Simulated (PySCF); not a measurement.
Compound: C₂H₄BNS₂.
SMILES: `NB1SC=CS1`

Computed, not measured: PySCF, PBE0-D3(BJ)/def2-SVP geometry optimisation, gas phase.

Masses are those of the commonest isotopes; rigid-rotor values at the optimised geometry. 

Task: Give the principal moments of inertia and the rotational constants in cm⁻¹.

Result: Ia = 162.09, Ib = 178.73, Ic = 340.81 u·Å²; 505379 MHz·u·Å²/I gives 3118, 2828 and 1483 MHz, that is A = 0.10400, B = 0.09432, C = 0.04946 cm⁻¹.

Task: Classify the top.

Result: An asymmetric top: κ = (2 × 2828 − 3118 − 1483)/(3118 − 1483) ≈ 0.64.

Task: What does the inertial defect say?

Result: Planar: Δ = Ic − Ia − Ib = 0.00 u·Å². For a rigid frame Δ = −2 Σ m c², so it vanishes when all atoms lie in the ab plane; here none is more than 0.02 Å from it.

Task: Give the coordinates in the principal-axis frame, origin at the centre of mass.

Result: The sense of each axis is arbitrary; atoms in the order of the calculation.
```json
{"atom": "N1", "mass (u)": "14.003", "a (Å)": "-2.339", "b (Å)": "0.000", "c (Å)": "-0.003"}
{"atom": "B2", "mass (u)": "11.009", "a (Å)": "-0.939", "b (Å)": "0.000", "c (Å)": "0.000"}
{"atom": "S3", "mass (u)": "31.972", "a (Å)": "0.080", "b (Å)": "-1.513", "c (Å)": "0.003"}
{"atom": "C4", "mass (u)": "12.000", "a (Å)": "1.612", "b (Å)": "-0.673", "c (Å)": "-0.004"}
{"atom": "C5", "mass (u)": "12.000", "a (Å)": "1.612", "b (Å)": "0.671", "c (Å)": "-0.003"}
{"atom": "S6", "mass (u)": "31.972", "a (Å)": "0.081", "b (Å)": "1.514", "c (Å)": "0.002"}
{"atom": "H7", "mass (u)": "1.008", "a (Å)": "-2.890", "b (Å)": "0.847", "c (Å)": "-0.003"}
{"atom": "H8", "mass (u)": "1.008", "a (Å)": "-2.889", "b (Å)": "-0.847", "c (Å)": "-0.019"}
{"atom": "H9", "mass (u)": "1.008", "a (Å)": "2.521", "b (Å)": "-1.278", "c (Å)": "-0.006"}
{"atom": "H10", "mass (u)": "1.008", "a (Å)": "2.521", "b (Å)": "1.275", "c (Å)": "-0.005"}
```

Task: List the rotational levels J(Ka,Kc) to J = 3 (MHz).

Result: Above 0(0,0):
J = 1: 1(0,1) 4311, 1(1,1) 4601, 1(1,0) 5946
J = 2: 2(0,2) 11835, 2(1,2) 11877, 2(1,1) 15912, 2(2,1) 16782, 2(2,0) 17879
J = 3: 3(0,3) 22236, 3(1,3) 22240, 3(1,2) 29509, 3(2,2) 29714, 3(2,1) 33341, 3(3,1) 35079, 3(3,0) 35879

Task: Which lines would a microwave search look for?

Result: The dipole components are |μa| = 1.33 D, |μb| = 0.00 D, |μc| = 0.00 D; the symmetry axis of this C2v structure is a, so μb and μc vanish by symmetry and there are no b-type or c-type lines. Some of the stronger lines:

```csv
type,branch,"J(Ka,Kc)",MHz,lower level (cm⁻¹)
a,Q,"3(3,0) ← 3(3,1)",800,1.170
a,Q,"2(2,0) ← 2(2,1)",1097,0.560
a,Q,"1(1,0) ← 1(1,1)",1345,0.153
a,Q,"3(2,1) ← 3(2,2)",3628,0.991
a,Q,"2(1,1) ← 2(1,2)",4034,0.396
a,R,"1(0,1) ← 0(0,0)",4311,0.000
a,Q,"3(1,2) ← 3(1,3)",7269,0.742
a,R,"2(1,2) ← 1(1,1)",7276,0.153
a,R,"2(0,2) ← 1(0,1)",7524,0.144
a,R,"2(1,1) ← 1(1,0)",9966,0.198
a,R,"3(1,3) ← 2(1,2)",10362,0.396
a,R,"3(0,3) ← 2(0,2)",10401,0.395
a,R,"3(2,2) ← 2(2,1)",12932,0.560
a,R,"3(1,2) ← 2(1,1)",13597,0.531
a,R,"3(2,1) ← 2(2,0)",15463,0.596
```

Task: Estimate the classical rotational partition function at 10 K, 298.15 K and 500 K.

Result: Point group C2v, symmetry number σ = 2; q = (√π/σ)·√((kT/h)³/(ABC)), k/h = 20836.6 MHz/K: 737 at 10 K, 120000 at 298.15 K, 261000 at 500 K.

Whether it is a minimum is left open (no frequencies). These are rigid-rotor constants of the computed structure; measured ground-state constants (B0) also hold zero-point vibration. Quadrupole hyperfine structure (11B, 14N) is left out.

On one thread, Arm Neoverse V1 (aarch64), no GPU, shared host with 32 logical CPUs at a one-minute load of 22, this took 52 s of wall time and 0.45 GiB of memory at its peak. This is the geometry optimisation.

The values belong to the conformer `[NH2:1][B:2]1[S:3][CH:4]=[CH:5][S:6]1`: H–N1–B2–S3 180°, H–N1–B2–S3 -1°.
